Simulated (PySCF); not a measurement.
H3BN (SMILES B[NH]), doublet, geometry from GFN2-xTB; HF/3-21G (PySCF).

A correct input:

Here is a job for PySCF.
```python
from pyscf import gto, scf

mol = gto.Mole()
mol.atom = '''
    B    -0.65587946    0.14196566    0.01662518
    N     0.60502837   -0.19409535   -0.01952649
    H    -1.52568697   -0.65179993   -0.02650347
    H    -1.00555975    1.27397698    0.09559561
    H     1.57544545    0.02666206   -0.01553258
'''
mol.basis = '3-21g'
mol.spin = 1
mol.verbose = 4
mol.build()

mf = scf.UHF(mol)
mf.kernel()
mf.analyze()
```

It converges to -80.38993 Eh.

Edit:
```diff
 mol.spin = 1
+mol.charge = 1
 mol.build()
```

What happens when this is run?

The charge was typed as 1. The program stops before any SCF cycle: `RuntimeError: Electron number 14 and spin 1 are not consistent`.

Edit:
```diff
 mol.atom = '''
-    B    -0.65587946    0.14196566    0.01662518
-    N     0.60502837   -0.19409535   -0.01952649
-    H    -1.52568697   -0.65179993   -0.02650347
-    H    -1.00555975    1.27397698    0.09559561
-    H     1.57544545    0.02666206   -0.01553258
+B    -1.23943255    0.26827622    0.03141704
+N     1.14333792   -0.36678705   -0.03689972
+H    -2.88313053   -1.23172336   -0.05008430
+H    -1.90023253    2.40746758    0.18064952
+H     2.97716042    0.05038399   -0.02935232
 '''
```

What does the program do after this edit?

Coordinates in bohr were typed where the program reads ångström. The run doesn't converge: `SCF not converged.`.

Edit:
```diff
 mol.spin = 1
+mol.unit = 'Bohr'
 mol.build()
```

What does the program do after this edit?

unit='Bohr' was typed over coordinates in ångström. The run ends without an error, but with the wrong result: -76.87756 Eh against -80.38993 Eh for the correct input (3.51 Eh). Signs: nuclear repulsion 52.12 Eh in place of 27.58 Eh; <S^2> 0.76 in place of 0.78.

Edit:
```diff
 mol.basis = '3-21g'
-mol.spin = 1
 mol.build()
```

What happens when this is run?

spin was left out for an open shell. The program stops before any SCF cycle: `RuntimeError: Electron number 15 and spin 0 are not consistent`.
